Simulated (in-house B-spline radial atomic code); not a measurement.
Whole-atom quantities along the 9-electron series, configuration 1s2 2s2 2p1/2(2) 2p3/2(3). Breit and QED terms are first order and not part of the total energy; the density at the nucleus is averaged over the nuclear charge. Computed with a radial B-spline atomic code at the basis-set limit: Dirac-Hartree-Fock, jj configuration that fills j = l - 1/2 first, finite nuclei.

For ions that NIST doesn't list, the configuration is carried over from the isoelectronic series.

```csv
ion,Z,E/Z² (Eh),Σ<r²> (bohr²),n(0)/Z³ (bohr⁻³),Lamb diamagnetic shielding (ppm),repulsion over attraction,Breit energy (eV),vacuum polarisation (eV)
Cm87+,96,-2.069,0.021289,8.1271,8445.41,0.017503,779.82,-267.43
Bk88+,97,-2.0776,0.020688,8.5573,8610.68,0.017263,809.17,-284.7
Cf89+,98,-2.0864,0.020107,8.9874,8780.04,0.017027,839.45,-303.03
Es90+,99,-2.0954,0.019544,9.4672,8954.26,0.016793,870.73,-322.65
Fm91+,100,-2.1046,0.018998,9.9462,9132.97,0.016563,903.02,-343.47
Md92+,101,-2.114,0.018468,10.49,9317.18,0.016335,936.4,-365.82
No93+,102,-2.1237,0.017955,11.07,9506.82,0.01611,970.89,-389.7
Lr94+,103,-2.1336,0.017457,11.63,9701.41,0.015888,1006.48,-414.95
Rf95+,104,-2.1438,0.016973,12.288,9902.75,0.015668,1043.33,-442.22
Db96+,105,?,?,?,?,?,?,?
Sg97+,106,-2.1649,0.016048,13.745,10325,0.015233,1120.85,-502.62
Bh98+,107,-2.176,0.015605,14.551,10546.7,0.015019,1161.63,-536.07
Hs99+,108,-2.1873,0.015175,15.445,10776.3,0.014806,1203.88,-572.08
Mt100+,109,-2.1989,0.014757,16.265,11012.1,0.014598,1247.47,-609.92
Ds101+,110,?,?,?,?,?,?,?
Rg102+,111,-2.2231,0.013956,18.261,11511.8,0.014183,1339.6,-695.03
Cn103+,112,-2.2358,0.013572,19.358,11775.5,0.013978,1388.2,-742.27
Fl105+,114,-2.2623,0.012834,21.817,12334.3,0.013573,1490.94,-847.71
Mc106+,115,-2.2762,0.012479,23.244,12631.6,0.013372,1545.35,-906.9
Lv107+,116,-2.2905,0.012135,24.705,12940.1,0.013173,1601.79,-970.1
Ts108+,117,?,?,?,?,?,?,?
Og109+,118,-2.3206,0.011472,28.084,13599,0.012777,1721.67,-1112.46
```

(1) Fill in the row of Db96+.

(2) Fill in the row of Ds101+.

(3) Fill in the row of Ts108+.

(4) With what power of Z does the column «Breit energy (eV)» change over this range?

Results:

(1) E/Z² (Eh): -2.1542; Σ<r²> (bohr²): 0.016504; n(0)/Z³ (bohr⁻³): 12.992; Lamb diamagnetic shielding (ppm): 10110.5; repulsion over attraction: 0.015449; Breit energy (eV): 1081.44; vacuum polarisation (eV): -471.39.

(2) E/Z² (Eh): -2.2108; Σ<r²> (bohr²): 0.014351; n(0)/Z³ (bohr⁻³): 17.188; Lamb diamagnetic shielding (ppm): 11256.8; repulsion over attraction: 0.01439; Breit energy (eV): 1292.67; vacuum polarisation (eV): -650.73.

(3) E/Z² (Eh): -2.3053; Σ<r²> (bohr²): 0.011799; n(0)/Z³ (bohr⁻³): 26.331; Lamb diamagnetic shielding (ppm): 13262.5; repulsion over attraction: 0.012974; Breit energy (eV): 1660.54; vacuum polarisation (eV): -1038.59.

(4) A fit of the logarithm of its size against log Z from Z = 96 to 118 has slope 3.83.

Run times: 22 timed runs behind this needed 0.12 to 0.4 s of wall time each (median 0.18 s), on one thread (processor not recorded).
